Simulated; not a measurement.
Values are calculated unless marked as measured or tabulated.
Ionisation ladder of plutonium, from Pu I to Pu XII. Each ion is in the ground configuration listed by NIST, and IE = E(next ion) - E(this ion). Code: a radial shooting solver on a logarithmic mesh with Libxc functionals. Model: Dirac Kohn-Sham, PBEsol, spin-unpolarised, spherical densities, finite nucleus; open shells are shared between the two j in proportion to 2j + 1; Fermi nuclear charge, rms radius 5.8948 fm.

| species | configuration | IE, Delta-SCF (eV) | -e(HOMO) (eV) | HOMO | IE, NIST (eV) | kind | error (eV) |
|---|---|---|---|---|---|---|---|
| Pu I | [Rn] 5f6 7s2 | 6.368 | 1.506 | 5f7/2 | 6.026 | exp. | +0.343 |
| Pu II | [Rn] 5f6 7s1 | 11.648 | 7.615 | 5f7/2 | 11.5 | semi-emp. | +0.148 |
| Pu III | [Rn] 5f6 | 21.464 | 14.648 | 5f7/2 | 21.1 | semi-emp. | +0.364 |
| Pu IV | [Rn] 5f5 | 35.387 | 27.666 | 5f7/2 | 35.0 | semi-emp. | +0.387 |
| Pu V | [Rn] 5f4 | 50.771 | 42.328 | 5f7/2 | 49 | theory | +1.771 |
| Pu VI | [Rn] 5f3 | 82.534 | 58.306 | 5f7/2 | 80 | theory | +2.534 |
| Pu VII | [Hg] 5f3 6p5 | 96.247 | 73.015 | 5f7/2 | 95 | theory | +1.247 |
| Pu VIII | [Hg] 5f3 6p4 | 110.33 | 88.255 | 5f7/2 | 109 | theory | +1.3 |
| Pu IX | [Hg] 5f3 6p3 | 124.75 | 103.99 | 5f7/2 | 124 | theory | +0.8 |
| Pu X | [Hg] 5f3 6p2 | 130.65 | 120.18 | 5f7/2 | 139 | theory | -8.4 |
| Pu XI | [Hg] 5f2 6p2 | 150.81 | 139.88 | 5f7/2 | 159 | theory | -8.2 |
| Pu XII | [Hg] 5f1 6p2 | 171.76 | 160.40 | 5f7/2 | 179 | theory | -7.2 |

Reference values: NIST Atomic Spectra Database (exp. = measured, semi-emp. = semi-empirical, theory = theoretical value adopted there). The ionisation energy per charge of the ion left behind rises most, in proportion, at Pu VI ([Rn] 5f3), from 10.154 to 13.756 eV. Against the entries that are not theoretical the mean signed error is +2.5 % and the largest +5.7 %. Spin polarisation and multiplet splitting are left out, so open shells lie too high by an amount that depends on their filling. Sharing an open shell by 2j + 1 raises it above the true ground level by a part of the spin-orbit splitting, which enters the differences from NIST.

Beside tabulated values, note that spin-unpolarised runs miss the spin-polarisation part of the exchange energy of open shells.

Timing: 13 timed runs behind this needed 0.28 to 8.7 s of wall time each (median 0.3 s), on one thread (processor not recorded).
